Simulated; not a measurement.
Values are calculated unless marked as measured or tabulated.
Isoelectronic series with 34 electrons, each ion in its NIST ground configuration. Level of theory: scalar-relativistic Kohn-Sham, r2SCAN, spin-polarised, spherical densities, finite nucleus; open shells are filled with parallel spins first (spin-orbit coupling, left out, can overturn this in heavy ions); meta-GGA in the generalised Kohn-Sham scheme; Fermi nuclear charge, rms radius of each element as measured or else 0.836 A^(1/3) + 0.57 fm (a radial shooting solver on a logarithmic mesh with Libxc functionals). Total energies (hartree) and orbital eigenvalues (eV) (* marks an orbital that is empty in some or all of the ions):

| ion | configuration | E (hartree) | 4d down* | 4d up* | 4p down | 4p up | 4s down | 4s up |
|---|---|---|---|---|---|---|---|---|
| Tc9+ | [Ar] 3d10 4s2 4p4 | -4262.84072 | -132.0518 | -136.2180 | -181.4067 | -185.8666 | -213.4449 | -218.0336 |
| Pd12+ | [Ar] 3d10 4s2 4p4 | -4999.19128 | -213.3060 | -218.1912 | -274.6824 | -279.8643 | -314.5012 | -319.8242 |
| In15+ | [Ar] 3d10 4s2 4p4 | -5799.65508 | -310.8197 | -316.3825 | -384.3671 | -390.2565 | -432.6157 | -438.6583 |
| Te18+ | [Ar] 3d10 4s2 4p4 | -6665.25201 | -424.3398 | -430.5570 | -510.3697 | -516.9584 | -567.8481 | -574.6017 |
| Cs21+ | [Ar] 3d10 4s2 4p4 | -7597.1427 | -553.7293 | -560.5872 | -652.6861 | -659.9699 | -720.3620 | -727.8222 |
| Ce24+ | [Ar] 3d10 4s2 4p4 | -8596.6068 | -698.9161 | -706.4065 | -811.3665 | -819.3434 | -890.3945 | -898.5596 |
| Pm27+ | [Ar] 3d10 4s2 4p4 | -9665.0678 | -859.8674 | -867.9861 | -986.4978 | -995.1676 | -1078.245 | -1087.114 |
| Gd30+ | [Ar] 3d10 4s2 4p4 | -10804.0713 | -1036.577 | -1045.322 | -1178.195 | -1187.559 | -1284.265 | -1293.841 |
| Ho33+ | [Ar] 3d10 4s2 4p4 | -12015.4288 | -1229.058 | -1238.430 | -1386.596 | -1396.656 | -1508.874 | -1519.159 |
| Yb36+ | [Ar] 3d10 4s2 4p4 | -13301.0040 | -1437.337 | -1447.338 | -1611.860 | -1622.619 | -1752.536 | -1763.532 |
| Ta39+ | [Ar] 3d10 4s2 4p4 | -14662.9930 | -1661.453 | -1672.086 | -1854.162 | -1865.624 | -2015.792 | -2027.503 |
| Os42+ | [Ar] 3d10 4s2 4p4 | -16103.7162 | -1901.453 | -1912.724 | -2113.696 | -2125.867 | -2299.239 | -2311.669 |
| Au45+ | [Ar] 3d10 4s2 4p4 | -17625.8600 | -2157.393 | -2169.307 | -2390.673 | -2403.558 | -2603.563 | -2616.716 |
| Pb48+ | [Ar] 3d10 4s2 4p4 | -19232.2662 | -2429.337 | -2441.901 | -2685.321 | -2698.927 | -2929.521 | -2943.400 |
| At51+ | [Ar] 3d10 4s2 4p4 | -20926.2977 | -2717.353 | -2730.576 | -2997.883 | -3012.218 | -3277.989 | -3292.597 |
| Ra54+ | [Ar] 3d10 4s2 4p4 | -22711.1619 | -3021.520 | -3035.411 | -3328.623 | -3343.697 | -3649.883 | -3665.222 |
| Pa57+ | [Ar] 3d10 4s2 4p4 | -24591.9497 | -3341.912 | -3356.481 | -3677.813 | -3693.636 | -4046.449 | -4062.519 |
| Pu60+ | [Ar] 3d10 4s2 4p4 | -26571.7637 | -3678.625 | -3693.884 | -4045.760 | -4062.345 | -4468.720 | -4485.519 |
| Bk63+ | [Ar] 3d10 4s2 4p4 | -28658.2937 | -4031.733 | -4047.697 | -4432.761 | -4450.122 | -4918.506 | -4936.030 |
| Fm66+ | [Ar] 3d10 4s2 4p4 | -30855.2405 | -4401.346 | -4418.028 | -4839.164 | -4857.320 | -5397.098 | -5415.337 |
| Lr69+ | [Ar] 3d10 4s2 4p4 | -33170.3352 | -4787.557 | -4804.975 | -5265.317 | -5284.286 | -5906.521 | -5925.463 |
| Sg72+ | [Ar] 3d10 4s2 4p4 | -35612.0665 | -5190.465 | -5208.638 | -5711.587 | -5731.395 | -6449.064 | -6468.688 |
| Mt75+ | [Ar] 3d10 4s2 4p4 | -38188.5588 | -5610.181 | -5629.131 | -6178.375 | -6199.049 | -7027.076 | -7047.353 |

Timing: 23 timed runs behind this took 0.2 to 0.25 s of wall time each (median 0.21 s), on one thread (processor not recorded).
